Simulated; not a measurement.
Values are calculated unless marked as measured or tabulated.
U II, configuration [Rn] 5f3 7s1.5 7p0.5 (fractional occupations, a model configuration). Level of theory: scalar-relativistic Kohn-Sham, revPBE, spin-polarised, spherical densities, finite nucleus; open shells are filled with parallel spins first (spin-orbit coupling, left out, can overturn this in heavy ions); Fermi nuclear charge, rms radius 5.8571 fm (a radial shooting solver on a logarithmic mesh with Libxc functionals).

Radial electron density D(r) = 4 pi r^2 rho(r):

r (bohr)  D(r) (e/bohr)  spin D(r)
0.001997          51.11   0.000621
0.002772          71.90   0.000834
0.003848          95.58    0.00103
0.005299          117.3    0.00111
0.007356          131.2   0.000969
0.01013           131.0   0.000605
0.01406           120.5   0.000293
0.01952           118.6   0.000677
0.02688           143.1    0.00175
0.03732           176.8    0.00135
0.05139           171.6   -0.00198
0.07134           143.6    0.00490
0.09904           162.9     0.0631
0.1364            164.6      0.221
0.1893            110.6      0.473
0.2607            120.1      0.521
0.3619            104.1      0.137
0.5024            49.33      0.109
0.6919            38.03       1.15
0.9605            23.32       2.34
1.323             12.48       2.20
1.836             6.825       1.09
2.549             2.340      0.470
3.51             0.9237      0.373
4.873            0.3902      0.218
6.711           0.08006     0.0553
9.316          0.006188    0.00534
12.93         0.0001183   0.000114

D(r) has 4 maxima, at r = 0.00856, 0.0424, 0.118, 0.292 bohr, and minima at 0.0173, 0.0748, 0.208 bohr, inside which lie 1.84, 10.85, 30.07 electrons.

Run time: the calculation behind this needed 0.35 s of wall time on one thread (processor not recorded).
